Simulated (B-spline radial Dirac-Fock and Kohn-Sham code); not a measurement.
Calculated with a radial finite-basis atomic code, using Dirac-Fock ΔSCF + Breit + QED. Free atoms and ions in their tabulated ground configurations, energies from the vacuum level.

Question: Order these levels by binding energy, lowest first.
A. Sb 2p1/2
B. Es²⁺ 3p1/2
C. Cf³⁺ 3d3/2
D. U⁴⁺ 3p1/2
E. Rf²⁺ 3p1/2
F. Db³⁺ 3p3/2

Answer: A (4390.4 eV), C (4523.0 eV), D (5236.9 eV), F (6228.8 eV), B (6586.4 eV), E (7756.8 eV).
